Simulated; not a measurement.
`C[CH2][Zn][F]` + HBr → `[F][Zn][Br]` + `CC` at 700 K and 1 bar (ligand exchange at a Zn–C bond).

Program: an electronic-structure code. Geometries: PBE0-D4/def2-TZVP. ΔE: electronic, gas phase. CBS: MP2 limit from def2 TZ/QZ plus the TZ coupled-cluster correction, frozen cores. This one scheme is used for every species. For Br outer-core shells are correlated without core-valence functions, which leaves a few kJ/mol of doubt a bond. Scalar relativity is left out up to krypton. One conformer a species, not always the lowest.

| species | CCSD(T)/CBS energy (Eh) | H − E (kJ/mol) | S (J/(mol·K)) |
| --- | --- | --- | --- |
| `C[CH2][Zn][F]` | -1957.32060 | 238.1 | 415.4 |
| HBr | -2573.91920 | 36.5 | 223.7 |
| `[F][Zn][Br]` | -4451.58211 | 44.8 | 332.5 |
| `CC` | -79.71954 | 238.1 | 289.3 |

H − E and S are ideal-gas, rigid-rotor, harmonic terms from PBE0-D4/def2-TZVP, for one conformer and one mirror image of each species. 1 Eh = 2625.50 kJ/mol, R = 8.31446 J/(mol·K).

**Question.** By hand: ΔE, ΔH, ΔS and ΔG.

**Answer.** ΔE = (-4451.58211) + (-79.71954) − (-1957.32060) − (-2573.91920) = -0.06185 Eh = -162.4 kJ/mol. Δ(H − E) = 44.8 + 238.1 − 238.1 − 36.5 = 8.3, so ΔH = -154.1 kJ/mol. ΔS = 332.5 + 289.3 − 415.4 − 223.7 = -17.3 J/(mol·K). ΔG = -154.1 − 700 × (-17.3)/1000 = -142.0 kJ/mol.

**Question.** By hand: the equilibrium constant, and the temperature at which ΔG would vanish if ΔH and ΔS stayed fixed.

**Answer.** log₁₀ K = −ΔG/(RT ln 10) = 10.6. ΔG = 0 at ΔH/ΔS = 8908 K, far beyond where these terms or the molecules hold.

ΔH outweighs TΔS. A doubt of 5 kJ/mol in ΔE shifts log₁₀ K by 0.4 here. Other conformers and mirror images would add mixing entropy, several J/(mol·K) or more a flexible species. These are equilibria of isolated gas molecules and say nothing of rates. Largest T1 diagnostic: 0.015 (customary marks: 0.02 for closed shells, 0.045 for open ones).

Wall-clock times of runs on species here (2 to 9 atoms): PBE0-D4/def2-TZVP relaxation (4 runs), 2.5 to 16 s each; PBE0-D4/def2-TZVP vibrational analysis (4 runs), 3.5 to 99 s each. They ran on 2 to 4 threads of AMD EPYC 7R13 or Arm Neoverse V1 (where recorded). Some hosts were shared, and the program was a development build.
